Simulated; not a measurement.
Reactions of CH9BOSi2, SMILES `COB[SiH2][SiH3]`.

Calculated with an electronic-structure code (gas phase, PBE0-D4/def2-TZVP geometries, no zero-point term in ΔE). CCSD(T)/CBS adds triple-zeta CCSD(T) − MP2 to the extrapolated MP2 energy (def2 sets, frozen cores). This one scheme is used for every species. Functionals use def2-TZVPP. B3LYP here is the variant with VWN-RPA as its local correlation; programs differ in this. Elements past krypton have def2 core potentials. For In outer-core shells are correlated without core-valence functions, which leaves a few kJ/mol of doubt a bond. One conformer a species, not always the lowest.

```
                                                                      reaction  HF/CBS(def2) (kJ/mol)  ωB97X-V (kJ/mol)  B3LYP-D4 (kJ/mol)  ωB97M-V (kJ/mol)
                 `COB[SiH2][SiH3]` + `BC(=C)C` → `CBOC` + `BC(=C)[SiH2][SiH3]`                    -61               -55                -56               -60
               `COB[SiH2][SiH3]` + `OB[SiH3]` → `[SiH3]B[SiH2][SiH3]` + `COBO`                    -11                -6                 -8                -8
            `COB[SiH2][SiH3]` + `[OH][InH2]` → `[SiH3][O][InH2]` + `COB[SiH3]`                   -133               -97                -97              -100
         `COB[SiH2][SiH3]` + `OC(F)[SiH3]` → `FC([SiH3])O[SiH3]` + `COB[SiH3]`                    -99               -73                -75               -77
                 `COB[SiH2][SiH3]` + `OB(S)Cl` → `[SiH3]OB(S)Cl` + `COB[SiH3]`                   -103               -73                -77               -77
               `COB[SiH2][SiH3]` + `C=C(C)CS` → `COBCS` + `C=C(C)[SiH2][SiH3]`                    -48               -41                -44               -47
                             `COB[SiH2][SiH3]` + NH₃ → `N[SiH2][SiH3]` + `BOC`                    -73               -52                -51               -54
`COB[SiH2][SiH3]` + `[O]1[AlH][SiH2]1` → `[SiH3][SiH]1[O][AlH]1` + `COB[SiH3]`                      2                 4                  2                 4
                          `COB[SiH2][SiH3]` + CH₃SH → `CS[SiH2][SiH3]` + `BOC`                    -76               -69                -70               -72
                             `COB[SiH2][SiH3]` + H–F → `F[SiH2][SiH3]` + `BOC`                   -171              -136               -136              -138
```

Question: Give the CCSD(T)/CBS values in the same order. (An estimate is asked.)

Answer: the program gave: -57, -8, -99, -74, -76, -44, -50, 3, -72, -131 kJ/mol.

Largest T1 diagnostic: 0.017, for `[OH][InH2]`.

Wall-clock times of runs on species here (2 to 15 atoms): PBE0-D4/def2-TZVPP single point (26 runs), 0.15 to 7.5 s each on 2 to 4 threads; B3LYP-D4/def2-TZVPP single point (26 runs), 0.25 to 11 s each on 2 to 4 threads; wB97X-V/def2-TZVPP single point (26 runs), 0.4 to 15 s each on 2 to 4 threads; wB97M-V/def2-TZVPP single point (26 runs), 0.55 to 21 s each on 2 to 4 threads; PBE0-D4/def2-TZVP vibrational analysis (18 runs), 1.2 s to 4.9 min each on 2 to 4 threads; CCSD(T)/def2-TZVPP single point (26 runs), 0.25 s to 18 min each on 2 to 4 threads, plus one NVIDIA H100 GPU for one of the runs. They ran on various AMD EPYC, Arm Neoverse and Intel Xeon processors (where recorded). Some hosts and some GPUs were shared, and the program was a development build.
